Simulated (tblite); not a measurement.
C14H8Te (heteroacene and heterole-fused PAH), SMILES c1cc2ccc3c[te]c4ccc(c1)c2c34 at step 1 of a GFN2-xTB optimisation (tblite, gas phase), coordinates in Å:

```
  1 C     2.770   -1.230    0.139
  2 C     1.632   -2.025    0.146
  3 C     0.368   -1.441    0.086
  4 C    -0.863   -2.193    0.089
  5 C    -2.057   -1.603    0.032
  6 C    -2.189   -0.179   -0.052
  7 C    -3.349    0.520   -0.122
  8 Te   -3.037    2.541   -0.217
  9 C    -1.083    1.958   -0.135
 10 C     0.050    2.765   -0.146
 11 C     1.274    2.194   -0.085
 12 C     1.434    0.779   -0.003
 13 C     2.690    0.140    0.069
 14 C     0.270   -0.029    0.006
 15 C    -0.974    0.576   -0.058
 16 H     3.751   -1.710    0.199
 17 H     1.719   -3.107    0.213
 18 H    -0.778   -3.281    0.153
 19 H    -2.986   -2.175    0.038
 20 H    -4.329    0.086   -0.120
 21 H    -0.078    3.850   -0.206
 22 H     2.175    2.812   -0.092
 23 H     3.591    0.752    0.063
```

Spin-orbit coupling is left out, which matters for the heavier atoms here.

Task: What are the forces on the atoms (eV/Å)?

Result: 
```
  1 C     0.51   -0.20    0.06
  2 C    -0.41   -0.07    0.04
  3 C     0.01   -0.26   -0.05
  4 C     1.01   -0.66    0.12
  5 C    -1.19    0.13   -0.08
  6 C     0.34   -0.46    0.06
  7 C    -0.20   -0.10    0.02
  8 Te   -0.90    0.90   -0.08
  9 C     0.14   -0.15    0.02
 10 C    -0.24    0.76   -0.06
 11 C     1.08   -0.32    0.07
 12 C     0.17    0.17   -0.01
 13 C    -0.05    0.38   -0.06
 14 C     0.92   -0.34    0.06
 15 C    -0.65    0.32   -0.06
 16 H    -0.35    0.18   -0.04
 17 H    -0.01    0.21   -0.03
 18 H    -0.05    0.35   -0.03
 19 H     0.29    0.04    0.01
 20 H    -0.09   -0.11   -0.01
 21 H     0.15   -0.36    0.02
 22 H    -0.29   -0.21    0.00
 23 H    -0.22   -0.18    0.01
```

The GFN2-xTB geometry optimisation behind this (23 atoms in its input) took 0.23 s of wall time on one thread of Arm Neoverse V1, with a peak memory of 0.18 GiB. The host was shared with other jobs, which can slow a run.
